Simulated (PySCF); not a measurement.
How methods differ on the ionisation energy of Ac⁶⁹⁺

Ac⁶⁹⁺ [Ar] 3d2 (3F) → Ac⁷⁰⁺ [Ar] 3d1 (2D), as a difference of total energies. Computed with PySCF 2.14 in an even-tempered Gaussian basis (17 s from 22 bohr⁻², ratio 2.5; 13 p from 29 bohr⁻², ratio 2.5; 7 d from 29 bohr⁻², ratio 2.5; 4 f from 100 bohr⁻², ratio 2.7; 3 g from 150 bohr⁻², ratio 2.7), with the spin-free X2C one-electron Hamiltonian (Gaussian nucleus). Correlated levels: outer shells: [Ne] frozen; virtual orbitals above 40 to 60 times the deepest correlated orbital energy dropped. The calculations carry no spin-orbit coupling.

```csv
method,ionisation energy (eV)
UHF,8214.5
LDA,8211.0
PBE,8213.0
PBE0,8213.8
r2SCAN,8216.3
BP86,8213.9
revPBE,8213.1
MP2 (outer shells),8214.2
SCS-MP2 (outer shells),8214.1
```

Spin-orbit coupling is strong in these open shells (close to jj coupling). The scalar numbers leave it out and a first-order estimate fails, so it can dominate the gap to the real levels.

Breit and QED terms and the two-electron picture change are absent.

For comparison: 8310 ± 50 eV (theoretical estimate listed by NIST; NIST Atomic Spectra Database, ionization energies).
